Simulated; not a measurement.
Species: Er3+. Configuration: [Xe] 4f10 5f1 (not the ground configuration).

Method: scalar-relativistic Kohn-Sham, r2SCAN, spin-unpolarised, spherical densities, finite nucleus; meta-GGA in the generalised Kohn-Sham scheme; Fermi nuclear charge, rms radius 5.2516 fm; computed with a radial shooting solver on a logarithmic mesh with Libxc functionals.

Energy parts (Ry):
total: -26167.1582
kinetic: 28367.0674
electron-nucleus: -63994.7421
Hartree: 10013.0665
exchange-correlation: -552.5499

Orbitals (lengths in bohr, moments of r in powers of bohr; r(max) is where P^2 peaks):
orbital  occ.  eigenvalue (Ry)      <r^4>   r(max)   <1/r>      <r^2>
1s          2        -4225.571  8.656e-07  0.01286   77.54  0.0005681
2s          2        -714.5774  0.0001345  0.07321   18.07   0.008834
2p          6        -632.1955  0.0001024  0.05957   16.67   0.007190
3s          2        -163.6238   0.005057   0.2070   6.674    0.05789
3p          6        -138.4388   0.005354   0.2037   6.228    0.05834
3d         10        -106.8849   0.004218   0.1666   5.893    0.04877
4s          2        -35.50301     0.1223   0.4736   2.812     0.2903
4p          6        -27.15732     0.1607   0.4947   2.577     0.3281
4d         10        -15.92298     0.2463   0.5107   2.282     0.3896
5s          2         -6.90270      3.870    1.092   1.099      1.632
5p          6         -4.81546      6.881    1.228  0.9442      2.147
4f         10         -3.61440      1.090   0.5020   1.762     0.6707
5d          0         -2.28016      27.90    1.578  0.6782      4.124
6s          0         -1.96518      122.8    2.659  0.4431      9.307
6p          0         -1.51517      246.4    3.184  0.3638      13.26
5f          1         -0.83888      684.2    3.905  0.2753      21.39
6f          0         -0.47760       6828    8.041  0.1770      68.99

The highest occupied level is 5f at -11.413 eV. The configuration is held as typed, so some empty levels lie below it. The density falls to 0.001 e/bohr^3 at r = 4.50 bohr. Summed over all electrons, <r^2> = 51.70 bohr^2, which gives a Langevin (diamagnetic) susceptibility term of -40.9 x 10^-6 cm^3/mol. The electron density at the nucleus is 9.194e+05 e/bohr^3 (large components only).

Cost: the calculation behind this took 0.13 s on one thread (processor not recorded).
